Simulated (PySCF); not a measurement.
Property card for methyl divinyl acetylene (`C=CC#CC(=C)C`)

Methyl divinyl acetylene, C₇H₈.
SMILES with atom numbers: `[CH2:1]=[CH:2][C:3]#[C:4][C:5](=[CH2:6])[CH3:7]` (hydrogens: H8, H9 on C1; H10 on C2; H11, H12 on C6; H13, H14, H15 on C7)

Some functional groups and rings: alkyne and C=C double bond.

PBE0-D3(BJ)/def2-SVP geometry optimisation, gas phase (PySCF):

```yaml
Rotational_constants_A_B_C: 7.826, 1.126, 0.991 GHz
```

**PBE0/def2-SVPD ground state and vertical TDDFT (core frozen in the response) (PySCF)**

```yaml
Dipole_moment: 0.26 D
HOMO_energy: -6.46 eV
LUMO_energy: -1.44 eV
HOMO–LUMO_gap: 5.02 eV
Lowest_singlet_excitation: 4.61 eV (269 nm, f = 0.430)
Static_isotropic_polarisability: 97.9 au
Electronic_spatial_extent_⟨r²⟩_about_the_centre_of_nuclear_charge: 1166 bohr²
```

Monoisotopic mass (most abundant isotopes): 92.0626 u.

The rotational constants make it an asymmetric top with κ = (2B − A − C)/(A − C) = -0.96, nearer the prolate limit (−1). The largest Löwdin shares of the LUMO are 0.21 on C1, 0.17 on C6, 0.14 on C2 and 0.12 on C4. The principal polarisabilities are 54.7, 83.3 and 155.6 au; their mean is the isotropic value. No computed singlet falls in the visible range (750 to 380 nm, 1.65 to 3.26 eV); S1 lies 1.35 eV above its blue end. The dipole matches unit charges of opposite sign 0.05 Å apart (1 e·Å = 4.8032 D). The largest Löwdin shares of the HOMO are 0.19 on C6, 0.18 on C3, 0.17 on C4 and 0.16 on C1. The polarisability is 14.50 Å³ as a volume (1 au = 0.148185 Å³), or 1.96 au for each of the 50 electrons. S1 lies 0.41 eV below the HOMO–LUMO gap; its leading configuration is HOMO→LUMO, weight 0.79.

For the TDDFT job (PBE0/def2-SVPD), the run took about 70 s of CPU time (one thread, shared machine).
